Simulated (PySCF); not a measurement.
**NMR parameters of Si(vinyl)3(NMeEt)**

Si(vinyl)3(NMeEt), C9H17NSi, point group C1.

Geometry:
```json
{"atom": "Si1", "x (Å)": "0.487", "y (Å)": "0.213", "z (Å)": "0.070"}
{"atom": "C2", "x (Å)": "0.461", "y (Å)": "0.239", "z (Å)": "1.943"}
{"atom": "C3", "x (Å)": "1.566", "y (Å)": "0.364", "z (Å)": "2.687"}
{"atom": "H4", "x (Å)": "-0.504", "y (Å)": "0.195", "z (Å)": "2.467"}
{"atom": "H5", "x (Å)": "2.561", "y (Å)": "0.431", "z (Å)": "2.231"}
{"atom": "H6", "x (Å)": "1.533", "y (Å)": "0.409", "z (Å)": "3.782"}
{"atom": "C7", "x (Å)": "2.248", "y (Å)": "0.151", "z (Å)": "-0.567"}
{"atom": "C8", "x (Å)": "2.883", "y (Å)": "1.198", "z (Å)": "-1.106"}
{"atom": "H9", "x (Å)": "2.791", "y (Å)": "-0.801", "z (Å)": "-0.482"}
{"atom": "H10", "x (Å)": "2.389", "y (Å)": "2.171", "z (Å)": "-1.215"}
{"atom": "H11", "x (Å)": "3.920", "y (Å)": "1.138", "z (Å)": "-1.459"}
{"atom": "C12", "x (Å)": "-0.312", "y (Å)": "1.796", "z (Å)": "-0.557"}
{"atom": "C13", "x (Å)": "-0.549", "y (Å)": "2.870", "z (Å)": "0.206"}
{"atom": "H14", "x (Å)": "-0.615", "y (Å)": "1.842", "z (Å)": "-1.613"}
{"atom": "H15", "x (Å)": "-0.270", "y (Å)": "2.891", "z (Å)": "1.266"}
{"atom": "H16", "x (Å)": "-1.029", "y (Å)": "3.776", "z (Å)": "-0.184"}
{"atom": "N17", "x (Å)": "-0.340", "y (Å)": "-1.215", "z (Å)": "-0.494"}
{"atom": "C18", "x (Å)": "-0.341", "y (Å)": "-1.503", "z (Å)": "-1.907"}
{"atom": "C19", "x (Å)": "-1.372", "y (Å)": "-1.878", "z (Å)": "0.274"}
{"atom": "C20", "x (Å)": "-2.773", "y (Å)": "-1.298", "z (Å)": "0.107"}
{"atom": "H21", "x (Å)": "-0.275", "y (Å)": "-2.592", "z (Å)": "-2.088"}
{"atom": "H22", "x (Å)": "-1.241", "y (Å)": "-1.137", "z (Å)": "-2.441"}
{"atom": "H23", "x (Å)": "0.533", "y (Å)": "-1.040", "z (Å)": "-2.392"}
{"atom": "H24", "x (Å)": "-1.381", "y (Å)": "-2.950", "z (Å)": "-0.004"}
{"atom": "H25", "x (Å)": "-1.091", "y (Å)": "-1.852", "z (Å)": "1.339"}
{"atom": "H26", "x (Å)": "-3.509", "y (Å)": "-1.866", "z (Å)": "0.698"}
{"atom": "H27", "x (Å)": "-2.803", "y (Å)": "-0.248", "z (Å)": "0.439"}
{"atom": "H28", "x (Å)": "-3.099", "y (Å)": "-1.323", "z (Å)": "-0.944"}
```

GIAO calculations in PySCF 2.14.0 with density-fitted response routines on the PBE0-D3(BJ)/def2-SVP structure: isolated species, non-relativistic, equivalent atoms averaged; basis pcSseg-1.

(1) Give the isotropic shieldings (ppm) with B3LYP, PBE0.

(2) And the chemical shifts, against references computed in the same way?

(3) Which part of the shielding of Si1 depends on the functional?

Results:

(1) 
```
                atoms                           environment  B3LYP   PBE0
                  Si1              silicon bonded to 3 C, N  355.4  367.2
                  N17            nitrogen bonded to 2 C, Si  222.9  230.3
            C3/C8/C13               carbon bonded to C, 2 H   34.0   37.7
            C2/C7/C12             carbon bonded to C, Si, H   34.5   40.6
                  C19            carbon bonded to C, N, 2 H  129.9  136.5
                  C18               carbon bonded to N, 3 H  143.2  149.0
                  C20               carbon bonded to C, 3 H  164.1  169.6
            H4/H9/H14  hydrogen on a carbon bonded to C, Si  25.04  24.80
H5/H6/H10/H11/H15/H16      hydrogen on a carbon bonded to C  25.25  24.98
              H24/H25   hydrogen on a carbon bonded to C, N  28.52  28.44
          H21/H22/H23      hydrogen on a carbon bonded to N  28.76  28.68
          H26/H27/H28      hydrogen on a carbon bonded to C  30.36  30.27
   HOMO–LUMO gap (eV)                                     –   5.27   5.67
```

(2) 
```csv
atoms,"nucleus, reference",B3LYP,PBE0
Si1,"²⁹Si, TMS",-17.6,-15.3
N17,"¹⁵N, NH3",40.7,35.4
C3/C8/C13,"¹³C, TMS",145.2,146.7
C2/C7/C12,"¹³C, TMS",144.7,143.8
C19,"¹³C, TMS",49.3,47.9
C18,"¹³C, TMS",36.0,35.4
C20,"¹³C, TMS",15.1,14.8
H4/H9/H14,"¹H, TMS",6.35,6.47
H5/H6/H10/H11/H15/H16,"¹H, TMS",6.14,6.28
H24/H25,"¹H, TMS",2.86,2.83
H21/H22/H23,"¹H, TMS",2.62,2.58
H26/H27/H28,"¹H, TMS",1.02,1.00
```

(3) Diamagnetic: B3LYP 887, PBE0 887 ppm; paramagnetic: B3LYP -532, PBE0 -520 ppm. The diamagnetic part, set mainly by inner electrons, hardly moves; the paramagnetic part goes with low-lying magnetically allowed excitations and carries the spread.

Experimental scales use liquid or dissolved standards, which lie at an offset from isolated NH3 (liquid NH3: subtract about 20 ppm).

Wall-clock times with 28 atoms in the input: B3LYP/pcSseg-1 NMR shielding, 24 s; PBE0/pcSseg-1 NMR shielding, 38 s. They ran on 2 threads of AMD EPYC 9R45. This isn't a like-for-like benchmark. The hosts were shared with other jobs, which can slow a run.
